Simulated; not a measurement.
Results of a calculation; reference values are marked as such.
Neutral iodine, 53 electrons, occupied as [Kr] 4d10 5s2 5p5 (the NIST ground configuration). Level of theory: scalar-relativistic Kohn-Sham, PBE, spin-polarised, spherical densities, point nucleus; open shells are filled with parallel spins first (spin-orbit coupling, left out, can overturn this in heavy ions) (a radial shooting solver on a logarithmic mesh with Libxc functionals).

Normalised radial functions P(r) = r R(r), r in bohr:

```
   r/bohr * 4d down, o 5p up, + 5p down (the largest magnitude, 1.14, reaches the edge; | marks zero, & curves that meet)
  0.00126                             &
 0.001456                             &
 0.001681                             &
 0.001941                             &
 0.002242                             &
 0.002589                             &
  0.00299                             &
 0.003453                             &
 0.003988                             &
 0.004606                             &
 0.005319                             &
 0.006143                             &
 0.007095                             &
 0.008194                             &
 0.009539                             &
  0.01102                             *&
  0.01272                             *&
  0.01469                             *&
  0.01697                             *&
   0.0196                             *&
  0.02263                             * &
  0.02614                             |*&
  0.03019                             |*&
  0.03486                             |* &
  0.04026                             | *&
   0.0465                             | *&
   0.0537                             |  &
  0.06201                             |  &*
  0.07162                             |  & *
  0.08271                             |  &   *
  0.09552                             | &      *
   0.1103                             |&        *
   0.1274                            &|           *
   0.1471                           & |             *
   0.1699                         &   |              *
   0.1962                        &    |              *
   0.2266                        &    |            *
   0.2617                        &    |          *
   0.3023                          &  |     *
   0.3491                            &|*
   0.4032                       *     | &
   0.4656                *            |    &
   0.5377          *                  |      &
    0.621     *                       |       &
   0.7172  *                          |      &
   0.8283  *                          |   &
   0.9643    *                        &
    1.114        *               &    |
    1.286            *      &         |
    1.485                &*           |
    1.715             &       *       |
    1.981            &           *    |
    2.288            o+            *  |
    2.642              &             *|
    3.051                 &          *|
    3.524                   &         *
     4.07                      &      *
      4.7                        &    *
    5.428                          &  *
    6.269                           & *
     7.24                            &*
    8.361                             &
```

4d down: eigenvalue -50.207 eV, 1 radial node at r = 0.353 bohr, <r> = 0.921 bohr, 90 % of the charge inside 1.40 bohr. 5p up: eigenvalue -7.373 eV, 3 radial nodes at r = 0.119, 0.362, 0.960 bohr, <r> = 2.46 bohr, 90 % of the charge inside 3.71 bohr. 5p down: eigenvalue -6.748 eV, 3 radial nodes at r = 0.119, 0.362, 0.959 bohr, <r> = 2.49 bohr, 90 % of the charge inside 3.77 bohr.

The run behind this took 0.29 s of wall time on one thread (processor not recorded).
